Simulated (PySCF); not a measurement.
The PySCF input:
```python
from pyscf import gto, scf
from pyscf.geomopt import geometric_solver
from pyscf.hessian import thermo

mol = gto.M(
    atom='''
C     0.017882   -0.126888   -1.227557
C     0.012039   -0.079027   -0.004614
H     0.100932   -0.678824   -2.129085
O    -0.035057    0.239289    1.190263
''',
    basis='3-21g',
    charge=-1,
    spin=0,
    verbose=3,
)

def method(m):
    mf = scf.RHF(m)
    return mf

conv, mol_eq = geometric_solver.kernel(method(mol), maxsteps=100, convergence_set='GAU_TIGHT')
print('optimisation converged:', conv)
print(mol_eq.tostring(format='xyz'))
mf = method(mol_eq)
mf.kernel()
hess = mf.Hessian().kernel()
freq = thermo.harmonic_analysis(mf.mol, hess)
print('frequencies / cm-1', freq['freq_wavenumber'].round(1))
th = thermo.thermo(mf, freq['freq_au'], 298.15, 101325)
thermo.dump_thermo(mf.mol, th)
```

Q: Estimate the nuclear repulsion energy that PySCF with HF/3-21G, optimisation and frequencies returns for this input.

A: 52.1491 Eh

Q: Predict the HOMO-LUMO gap from HF/3-21G, optimisation and frequencies.

A: 15.78 eV

Q: What is the computed zero-point energy (HF/3-21G, optimisation and frequencies)?

A: 14.2 kcal/mol

Q: Predict the total energy at the end of the optimisation from HF/3-21G, optimisation and frequencies.

A: -150.2530 Eh

Q: Predict the Mulliken (on the basis functions themselves) charges in atom order from HF/3-21G, optimisation and frequencies.

A: C1 -0.50, C2 0.17, H3 0.18, O4 -0.85

Q: Give the number of basis functions at the level HF/3-21G, optimisation and frequencies.

A: 29
